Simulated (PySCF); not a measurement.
methylsilane (CH6Si), singlet, at a GFN2-xTB geometry.

Input for PySCF:
```python
from pyscf import gto, scf, dft

mol = gto.M(
    atom='''
C    -0.01298196    0.00392095   -1.25022897
Si    0.00669850   -0.00202315    0.64510011
H    -0.01147190   -1.00712268   -1.64830101
H    -0.89650587    0.50641306   -1.63436438
H     0.85673226    0.51618733   -1.65253877
H     0.00413621    1.37681588    1.13946736
H    -1.17977102   -0.70041180    1.14524608
H     1.21099302   -0.68708334    1.12046299
''',
    basis='6-311g**',
    verbose=3,
)

mf = dft.RKS(mol)
mf.xc = 'm062x'
mf.kernel()
mf.analyze()
```

Task: What does this run give for the number of basis functions, HOMO energy, total energy, HOMO-LUMO gap, dipole moment?

Result: 
```
Quantity                         Result
-------------------------  ------------
number of basis functions            80
HOMO energy                   -10.27 eV
total energy               -331.1680 Eh
HOMO-LUMO gap                  11.74 eV
dipole moment                    0.48 D
```
